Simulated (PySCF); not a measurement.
Isomers of C8H8O2, from PySCF, PBE0-D3(BJ)/def2-SVP geometry optimisation, gas phase. One conformer each, no zero-point energy, no frequencies.

Task: Which isomer lies lowest at this level?
A. `[CH3:1][c:2]1[cH:3][cH:4][cH:5][cH:6][c:7]1[C:8](=[O:9])[OH:10]` with C6–C7–C8–O9 180°, C7–C8–O10–H 180° (o-toluic acid): A = 2230, B = 1215, C = 790.4 MHz, dipole 1.38 D
B. `[CH:1]#[C:2]/[CH:3]=[CH:4]/[C:5](=[O:6])[C:7](=[CH2:8])[O:9][CH3:10]` with C3–C4–C5–O6 -1°, C4–C5–C7–C8 179°, C5–C7–O9–C10 179°: A = 2684, B = 655.2, C = 528.4 MHz, dipole 3.18 D
C. `[CH3:1][O:2][c:3]1[cH:4][cH:5][c:6]([CH:7]=[O:8])[cH:9][cH:10]1` with C1–O2–C3–C4 -1°, C5–C6–C7–O8 0°: A = 4163, B = 721.0, C = 617.0 MHz, dipole 3.94 D
D. `[cH:1]1[cH:2][cH:3][c:4]2[c:5]([cH:6]1)[O:7][CH2:8][CH2:9][O:10]2` with C4–C5–O7–C8 -16°, C5–O7–C8–C9 45°, O7–C8–C9–O10 -62°, C8–C9–O10–C4 45°: A = 2947, B = 1239, C = 894.8 MHz, dipole 1.67 D

Result: A. That is `CC1=CC=CC=C1C(=O)O` (o-toluic acid), 27.3 kcal/mol below the next.

```json
{"SMILES": "Cc1ccccc1C(=O)O", "mapped SMILES": "[CH3:1][c:2]1[cH:3][cH:4][cH:5][cH:6][c:7]1[C:8](=[O:9])[OH:10]", "E (Eh)": "-459.30405", "relative (kcal/mol)": "0.0", "relative (kJ/mol)": "0.0", "dipole (D)": "1.38"}
{"SMILES": "c1ccc2c(c1)OCCO2", "mapped SMILES": "[cH:1]1[cH:2][cH:3][c:4]2[c:5]([cH:6]1)[O:7][CH2:8][CH2:9][O:10]2", "E (Eh)": "-459.26051", "relative (kcal/mol)": "27.3", "relative (kJ/mol)": "114.3", "dipole (D)": "1.67"}
{"SMILES": "COc1ccc(C=O)cc1", "mapped SMILES": "[CH3:1][O:2][c:3]1[cH:4][cH:5][c:6]([CH:7]=[O:8])[cH:9][cH:10]1", "E (Eh)": "-459.25487", "relative (kcal/mol)": "30.9", "relative (kJ/mol)": "129.1", "dipole (D)": "3.94"}
{"SMILES": "C#C/C=C/C(=O)C(=C)OC", "mapped SMILES": "[CH:1]#[C:2]/[CH:3]=[CH:4]/[C:5](=[O:6])[C:7](=[CH2:8])[O:9][CH3:10]", "E (Eh)": "-459.13198", "relative (kcal/mol)": "108.0", "relative (kJ/mol)": "451.8", "dipole (D)": "3.18"}
```

As drawn, the lowest has an aromatic ring, an O–H bond and a C(=O)–O unit, which the highest lacks; the highest has a C≡C bond and a C=C bond outside aromatic rings, which the lowest lacks.

Cost: 3 timed runs behind this (PBE0-D3(BJ)/def2-SVP geometry optimisation; inputs of 18 atoms) needed 77 s to 3 min of wall time each, on one thread (processor not recorded).
